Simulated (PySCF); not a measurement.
NMR data simulated for an unnamed compound:

$^{1}$H NMR (300 MHz, computed): δ 7.24 (m, 1H), 5.95 (m, 1H), 4.26 (m, 1H), 4.24 (m, 1H), 4.15 (m, 1H), 3.46 (d, 3H), 3.45 (m, 1H), 3.20 (m, 1H), 2.21 (m, 1H), 1.53 (m, 1H).

$^{13}$C{$^{1}$H} NMR (computed): δ 159.5 (CH), 123.1 (CH), 18.6 (CH2).

PySCF 2.14.0 with density-fitted response routines calculation with GIAO PBE0/pcSseg-1 shieldings and structure optimised with GFN2-xTB; in vacuum, one computed conformer, non-relativistic, rapidly exchanging positions averaged.

Chemical shifts δ = σref − σ; $^{1}$H, $^{13}$C vs TMS, all at this level.

Problem. Which of these does the molecule contain: a three-membered ring, a Si–H bond, a (CH3)2CH unit, an OH group, a non-aromatic C=C double bond?

Solution. 
- A three-membered ring: no.
- A Si–H bond: yes (δH 3.46 (d)).
- A (CH3)2CH unit: no.
- An OH group: no.
- A non-aromatic C=C double bond: yes.

The data belong to `[SiH3][Si@H]1CC=C[SiH2][SiH2]1`, C₃H₁₂Si₄; they needn't prove each group on their own.

Carbon signals by region: 2 in the sp2 and nitrile region (100–160 ppm), 1 below 50 ppm.

Shifts are as computed. Against solution values, carbons near 30 ppm lie about +3 ppm off and those near 130 ppm about +5 ppm. Of 1211 compounds with measured shifts, 218 miss one by over three times the rms of a fit or turn the order of signals round; such compounds aren't used in these exercises. No couplings were computed; multiplicities are counted from neighbouring protons, with m where these are inequivalent, close in shift, in a saturated or five-membered ring or joined by F or P, and br s for small geminal =CH2 splittings.

Cost: the PBE0/pcSseg-1 NMR shielding run behind this (19 atoms in its input) needed 54 s of wall time on one thread of Arm Neoverse V1, with a peak memory of 0.93 GiB. The host was shared with other jobs, which can slow a run.
